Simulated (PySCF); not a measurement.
CH5GaO3, singlet, geometry from GFN2-xTB (such geometries of metal compounds can be far from the true shape). Base run: PySCF with CASSCF(4,6)/STO-3G.

Here is a job for PySCF.
```python
from pyscf import gto, scf, mcscf
import numpy

mol = gto.Mole()
mol.atom = '''
    Ga    0.09262009    0.30088295    0.19858133
    O     1.17003086    1.66503500    0.14055510
    H     1.74793936    1.74078705   -0.61782513
    O    -0.99497662    0.08434453    1.54380040
    H    -0.95740219    0.75167209    2.22888970
    O     0.14355800   -0.84067298   -1.14129589
    C    -0.62560498   -2.01798343   -1.32542587
    H    -1.19044496   -1.91954716   -2.25539351
    H     0.05659038   -2.86806744   -1.39985966
    H    -1.32317351   -2.19396772   -0.50375419
'''
mol.basis = 'sto-3g'
mol.verbose = 4
mol.build()

mf = scf.RHF(mol)
mf.kernel()
mc = mcscf.CASSCF(mf, 6, 4)
mc.fix_spin_(ss=0.0)
mc.kernel()
occ = numpy.linalg.eigvalsh(mc.fcisolver.make_rdm1(mc.ci, mc.ncas, mc.nelecas))[::-1]
ss = mc.fcisolver.spin_square(mc.ci, mc.ncas, mc.nelecas)[0]
print('natural occupations', occ.round(4), ' <S^2>', round(ss, 4))
```

The base run was repeated with changes; each row names its change, and settings that it needs were set with it.

| change | ΔE vs base (mEh) | natural occupations | <S^2> of the state | core-seconds (rough) |
|---|---|---|---|---|
| base | 0.000 | 1.98 1.95 0.05 0.02 0.00 0.00 | 0.00 | 20 |
| active space = 10 electrons, 9 orbitals | -47.902 | 1.98 1.97 1.97 1.97 1.92 0.10 0.05 0.02 0.02 | 0.00 | 20 |
| correction = SC-NEVPT2 | [?] | 1.98 1.95 0.05 0.02 0.00 0.00 | 0.00 | 20 |
| active space = 2 electrons, 2 orbitals | 30.764 | 2.00 0.00 | 0.00 | 4 |
| state_average = 2 states | [?] | - | - | 8 |
| start = MP2 natural orbitals | -3.239 | 1.98 1.97 0.03 0.02 0.00 0.00 | 0.00 | 7 |
| solver = newton | 1.841 | 1.98 1.96 0.05 0.01 0.00 0.00 | 0.00 | 6 |
| active space = 6 electrons, 7 orbitals | [?] | [?] | 0.00 | 20 |
| orbitals = fixed (CASCI) | 30.105 | 2.00 2.00 0.00 0.00 0.00 0.00 | 0.00 | 1 |
| conv_tol = 1e-5 | 0.286 | 1.98 1.95 0.06 0.02 0.00 0.00 | 0.00 | 10 |
| orbitals = fixed (CASCI); correction = SC-NEVPT2 | -187.2 | 2.00 2.00 0.00 0.00 0.00 0.00 | 0.00 | 1 |

Question: Some entries are withheld; supply them.

Answer: 
- correction = SC-NEVPT2, ΔE vs base (mEh): -198.9
- state_average = 2 states, ΔE vs base (mEh): 16.632
- active space = 6 electrons, 7 orbitals, ΔE vs base (mEh): -14.699
- active space = 6 electrons, 7 orbitals, natural occupations: 1.97 1.97 1.95 0.06 0.03 0.02 0.00

Active orbitals are taken around the Fermi level unless the row says otherwise; CASSCF can end in different local minima, and two programs can end on different orbitals. State-averaged rows give the lowest state.
